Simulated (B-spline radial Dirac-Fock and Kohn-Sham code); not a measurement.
**Magnetic form factor of the 5f shell of Cf⁶⁺**

System: the Cf⁶⁺ ion, configuration [Rn] 5f6.

The computed values come from a radial B-spline solver: Dirac-Fock densities. ⟨j_K⟩ is the integral of the 5f radial density with the spherical Bessel function j_K(4πsr), s = sin θ/λ.

| s (Å⁻¹) | ⟨j0⟩ | ⟨j2⟩ | ⟨j4⟩ | ⟨j6⟩ |
| --- | --- | --- | --- | --- |
| 0 | 1.0000 | 0.0000 | 0.0000 | 0.0000 |
| 0.04 | 0.9861 | 0.0055 | 0.0000 | 0.0000 |
| 0.05 | 0.9784 | 0.0086 | 0.0000 | 0.0000 |
| 0.07 | 0.9581 | 0.0166 | 0.0001 | 0.0000 |
| 0.09 | 0.9317 | 0.0269 | 0.0003 | 0.0000 |
| 0.11 | 0.8998 | 0.0392 | 0.0007 | 0.0000 |
| 0.14 | 0.8428 | 0.0605 | 0.0017 | 0.0000 |
| 0.17 | 0.7772 | 0.0843 | 0.0035 | 0.0001 |
| 0.21 | 0.6807 | 0.1173 | 0.0073 | 0.0003 |
| 0.27 | 0.5287 | 0.1637 | 0.0169 | 0.0012 |
| 0.34 | 0.3608 | 0.2039 | 0.0335 | 0.0036 |
| 0.42 | 0.2028 | 0.2248 | 0.0570 | 0.0091 |
| 0.53 | 0.0600 | 0.2125 | 0.0883 | 0.0214 |
| 0.67 | -0.0164 | 0.1568 | 0.1127 | 0.0417 |
| 0.84 | -0.0212 | 0.0808 | 0.1125 | 0.0628 |
| 1.05 | 0.0083 | 0.0194 | 0.0835 | 0.0729 |
| 1.32 | 0.0301 | -0.0050 | 0.0392 | 0.0622 |

Radial moments of the shell: ⟨r²⟩ = 1.185, ⟨r⁴⟩ = 2.394, ⟨r⁶⟩ = 7.673 in powers of bohr.
